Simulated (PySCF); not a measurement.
## Inner-shell spinors of the heavy atoms in `[Cl][Zr+2]12345678([Cl])(<-[cH]9[cH]->1[cH]->2[cH-]->3[cH]->49)<-[cH]1[cH]->5[cH]->6[cH-]->7[cH]->81`, C$_{10}$H$_{10}$Cl$_{2}$Zr

Bonds: Zr1-C2, Zr1-C3, Zr1-C4, Zr1-C5, Zr1-C6, Zr1-C12, Zr1-C13, Zr1-C14, Zr1-C15, Zr1-C16, Zr1-Cl22, Zr1-Cl23, C2-C3, C2-C6, C3-C4, C4-C5, C5-C6, C12-C13, C12-C16, C13-C14, C14-C15, C15-C16. C2 carries H7; C3 carries H8; C4 carries H9; C5 carries H10; C6 carries H11; C12 carries H17; C13 carries H18; C14 carries H19; C15 carries H20; C16 carries H21.

[PySCF 2.14 with density-fitted X2C routines: core levels; PBE0/x2c-SVPall-2c (x2c-SVPall-2c with s functions decontracted on Zr), IEF-PCM dichloromethane, Gaussian nuclear model, GFN2-xTB geometry] The geometry comes from tight binding, so the shape of the complex may be an artefact.

Spinor energies are not binding energies: they lack relaxation and carry the functional's self-interaction error, while the splittings of deep shells compare well with spectra.

**Question.** List the spinor energies −ε of Zr1 between 25 eV and 9 keV with their spin–orbit splittings (spin–orbit X2C-1e with SNSO screening).

**Answer.** 
```
shell  −ε (eV)  splitting (eV)
   2s   2494.4                
2p1/2   2281.3           85.96
2p3/2   2195.4                
   3s    416.4                
3p1/2    336.6           13.86
3p3/2    322.8                
3d3/2   182.40            2.45
3d5/2   179.95                
   4s    57.86                
4p1/2    35.88            1.78
4p3/2    34.10
```

Cost: the PySCF run behind this (23 atoms in its input) took 16 min of wall time on one thread of Intel Xeon Platinum 8488C, with a peak memory of 2.7 GiB. The host was shared with other jobs, which can slow a run.
